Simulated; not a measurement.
Reactions of CH8SiSn (`[CH3][SnH2][SiH3]`).

Calculated with an electronic-structure code (gas phase, PBE0-D4/def2-TZVP geometries, no zero-point term in ΔE). CCSD(T)/CBS adds triple-zeta CCSD(T) − MP2 to the extrapolated MP2 energy (def2 sets, frozen cores). This one scheme is used for every species. DFT in def2-TZVPP. def2 core potentials past Kr. For Sb, Sn outer-core shells are correlated without core-valence functions, which leaves a few kJ/mol of doubt a bond. Each species was taken in one conformer, which may not be the lowest.

```tsv
reaction	CCSD(T)/CBS(def2) (eV)
`[CH3][SnH2][SiH3]` + `BB(C)Cl` → `[BH2][SnH2][SiH3]` + `CB(C)Cl`	-0.33
`[CH3][SnH2][SiH3]` + `C=[CH][AlH][Cl]` → `[CH3][SnH]([SiH3])[Cl]` + `C=[CH][AlH2]`	?
`[CH3][SnH2][SiH3]` + `OB(O)Cl` → `OB(Cl)O[SiH3]` + `[CH3][SnH3]`	-0.60
`[CH3][SnH2][SiH3]` + `CNB[SiH3]` → `[CH3][SnH2][BH][SiH3]` + `CN[SiH3]`	?
`[CH3][SnH2][SiH3]` + `O=C[NH][SbH2]` → `[SiH3][NH][SbH2]` + `[CH3][SnH2][CH]=O`	0.59
`[CH3][SnH2][SiH3]` + `N=COCN` → `[CH3][SnH2][O]C=N` + `NC[SiH3]`	?
`[CH3][SnH2][SiH3]` + `B[SiH](Cl)BN` → `[BH2][SnH]([CH3])[SiH3]` + `NB[SiH2]Cl`	0.00
`[CH3][SnH2][SiH3]` + `C[O][Sn]([SH])([Cl])[Cl]` → `[CH3][SnH2][SiH2]S` + `C[O][SnH]([Cl])[Cl]`	0.06
`[CH3][SnH2][SiH3]` + `[SH][SnH]([Cl])[Cl]` → `C[S][SnH]([Cl])[Cl]` + `[SiH3][SnH3]`	0.35
`[CH3][SnH2][SiH3]` + `COCS` → `COCS[SiH3]` + `[CH3][SnH3]`	-0.27
```

Problem. Fill in the missing values. (Estimate.)

Solution. The program gave: `[CH3][SnH2][SiH3]` + `C=[CH][AlH][Cl]` → `[CH3][SnH]([SiH3])[Cl]` + `C=[CH][AlH2]`: +0.73 eV; `[CH3][SnH2][SiH3]` + `CNB[SiH3]` → `[CH3][SnH2][BH][SiH3]` + `CN[SiH3]`: +1.53 eV; `[CH3][SnH2][SiH3]` + `N=COCN` → `[CH3][SnH2][O]C=N` + `NC[SiH3]`: -0.60 eV.

Largest T1 diagnostic: 0.017, for `O=C[NH][SbH2]`.

Wall-clock times of runs on species here (6 to 13 atoms): PBE0-D4/def2-TZVPP single point (30 runs), 0.95 to 12 s each on 2 to 4 threads, plus one NVIDIA H100 GPU for one of the runs; PBE0-D4/def2-TZVP vibrational analysis (20 runs), 30 s to 5.3 min each on 2 to 4 threads, plus one NVIDIA H100 GPU for one of the runs. They ran on various AMD EPYC, Arm Neoverse and Intel Xeon processors (where recorded). Some hosts and some GPUs were shared, so the times are rough. The program was a development build.
